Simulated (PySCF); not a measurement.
Isomers of C4H13PSi2 and their computed core-level spectra.

Computed with PySCF, delta-SCF UKS SCAN, pcX-2 on the ionised atom, pcseg-1 elsewhere, spin-free X2C. Geometries: PBE0-D3(BJ)/def2-SVP; isolated species, one conformer each.

Line lists (1s up to Mg, 2p3/2 beyond; areas count atoms within a level, one atom standing for each set equivalent by bonding):
1. C 1s: 289.79 (area 1), 289.85 (area 1), 289.97 (area 1), 290.47 (area 1) eV; Si 2p3/2: 105.75 (area 1), 105.78 (area 1) eV; P 2p3/2: 135.90 eV
2. C 1s: 289.89 (area 1), 290.01 (area 1), 290.21 (area 1), 290.70 (area 1) eV; Si 2p3/2: 106.25 (area 1), 106.38 (area 1) eV; P 2p3/2: 135.52 eV
3. C 1s: 290.01 (area 1), 290.46 (area 2), 290.49 (area 1) eV; Si 2p3/2: 106.24 (area 1), 106.60 (area 1) eV; P 2p3/2: 135.62 eV

Structures:
A. `C=C(C)[SiH2]P[SiH2]C`
B. `[SiH3]P[SiH2]C1CCC1`
C. `C[Si@@H]1CCC[Si@@H]1P`

Task: Match each list to its structure.

Result: 
- 1 = C: another candidate has the same counts of sites, so positions decide. C 1s: 289.79 sp3 carbon bound to silicon, 289.85 sp3 carbon bound to silicon, 289.97 Si-methyl carbon, 290.47 ring CH2 carbon; Si 2p3/2: 105.75 SiH silicon, 105.78 SiH silicon; P 2p3/2: 135.90 three-coordinate phosphorus.
- 2 = A: another candidate has the same counts of sites, so positions decide. C 1s: 289.89 terminal =CH2 carbon, 290.01 fully substituted alkene carbon, 290.21 Si-methyl carbon, 290.70 allylic carbon; Si 2p3/2: 106.25 SiH2 silicon, 106.38 SiH2 silicon; P 2p3/2: 135.52 three-coordinate phosphorus.
- 3 = B: no other candidate has these counts of sites. C 1s: 290.01 sp3 carbon bound to silicon, 290.46 four-membered-ring carbon (×2), 290.49 four-membered-ring carbon; Si 2p3/2: 106.24 SiH2 silicon, 106.60 SiH3 silicon; P 2p3/2: 135.62 three-coordinate phosphorus.

The 2p values aren't plain energy differences: one relaxed spin-free 2p hole is combined with a matrix within the shell (ground-state 2p orbital-energy differences and spin–orbit coupling). 2p3/2, the mean of its two sublevels, lies a third of the splitting below the shell's mean and 2p1/2 two thirds above it; the statistical areas are 2:1.

Run times: 3 timed runs behind this (inputs of 20 atoms) took 8 to 9.5 min of wall time each, on one thread of Intel Xeon at 2.5 GHz. The hosts were shared with other jobs.
